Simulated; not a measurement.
A nudged elastic band was laid between two geometries of Cl2FH2O2Ta + H2 (10 atoms, charge 0, multiplicity 1).

Method: RKS B3LYP-D4/def2-SVP.

```
movable images  : 5
climbing image  : yes
spring          : 5.0 eV/Å²
optimiser       : quadratic models (default)
start path      : through a guess of the saddle point
force threshold : 0.03 eV/Å
iteration limit : 60
end points      : relaxed
```

First end point:

```xyz
10
Properties=species:S:1:pos:R:3
Ta -0.270 0.200 0.176
F 1.604 0.342 0.314
Cl -0.330 0.730 2.499
O -0.118 -0.174 -1.655
H 0.038 -0.430 -2.568
O -1.320 1.740 -0.163
H -1.631 2.333 0.537
Cl -1.465 -1.759 0.575
H 1.598 -2.829 0.560
H 2.149 -2.307 0.536
```

Last end point:

```xyz
10
Properties=species:S:1:pos:R:3
Ta -0.537 -0.444 0.265
F 1.736 0.638 0.259
Cl -0.182 -0.595 2.598
O -0.217 -0.690 -1.589
H 0.278 -1.223 -2.220
O -0.884 1.408 0.231
H -0.287 2.169 0.256
Cl -2.507 -1.647 0.308
H 0.944 -1.474 0.343
H 1.910 -0.298 0.363
```

Task: What changes between the two ends?

Result: Bonds broken: H9–H10. Bonds formed: Ta1–H9, F2–H10. Cl2FH2O2Ta + H2 becomes Cl2FH4O2Ta.

Task: What energy profile does the band end with?

Result: The forces met the threshold. The highest image is number 5 of 0 to 6, 1.42 eV above the first end and 0.09 eV above the last; the last end lies 1.32 eV above the first. A vibrational analysis at the climbing image gives one clearly imaginary mode, 664i cm⁻¹: a first-order saddle point. The orbitals stay closed-shell, which can raise the energy where a bond breaks towards radicals; this wasn't checked here.

```json
{"image": "0", "path coordinate (Å)": "0.00", "energy (eV)": "0.00", "H9–H10 (Å)": "0.76", "Ta1–H9 (Å)": "3.58", "F2–H10 (Å)": "2.71"}
{"image": "1", "path coordinate (Å)": "0.92", "energy (eV)": "0.02", "H9–H10 (Å)": "0.76", "Ta1–H9 (Å)": "3.17", "F2–H10 (Å)": "2.57"}
{"image": "2", "path coordinate (Å)": "1.83", "energy (eV)": "0.09", "H9–H10 (Å)": "0.76", "Ta1–H9 (Å)": "3.08", "F2–H10 (Å)": "2.59"}
{"image": "3", "path coordinate (Å)": "2.75", "energy (eV)": "0.14", "H9–H10 (Å)": "0.76", "Ta1–H9 (Å)": "3.01", "F2–H10 (Å)": "2.52"}
{"image": "4", "path coordinate (Å)": "3.66", "energy (eV)": "0.43", "H9–H10 (Å)": "0.77", "Ta1–H9 (Å)": "2.40", "F2–H10 (Å)": "1.94"}
{"image": "5", "path coordinate (Å)": "4.58", "energy (eV)": "1.42", "H9–H10 (Å)": "1.05", "Ta1–H9 (Å)": "1.92", "F2–H10 (Å)": "1.14"}
{"image": "6", "path coordinate (Å)": "5.08", "energy (eV)": "1.32", "H9–H10 (Å)": "1.52", "Ta1–H9 (Å)": "1.81", "F2–H10 (Å)": "0.96"}
```

Task: What is the geometry of the highest image?

Result: 
```xyz
10
Properties=species:S:1:pos:R:3:forces:R:3
Ta -0.426 -0.368 0.266 0.00 0.00 0.01
F 1.586 0.613 0.299 0.00 0.00 0.00
Cl -0.146 -0.665 2.589 0.00 0.00 0.00
O -0.131 -0.674 -1.576 0.00 0.00 -0.01
H 0.328 -1.183 -2.252 0.01 0.00 0.00
O -0.947 1.432 0.251 0.00 0.00 0.00
H -0.419 2.243 0.287 0.00 0.00 0.00
Cl -2.401 -1.586 0.276 0.00 0.00 0.00
H 1.163 -1.446 0.338 0.00 0.00 0.00
H 1.649 -0.520 0.335 0.00 0.00 0.00
```

Task: What are the harmonic wavenumbers there?

Result: 664i, 81, 127, 138, 160, 198, 206, 211, 319, 344, 358, 384, 441, 482, 613, 718, 726, 801, 1197, 1214, 1724, 1887, 3835, 3908 cm⁻¹.

Time of the run: 4.7 min on 4 threads of Arm Neoverse V2, on a shared host, peak memory 0.39 GiB.
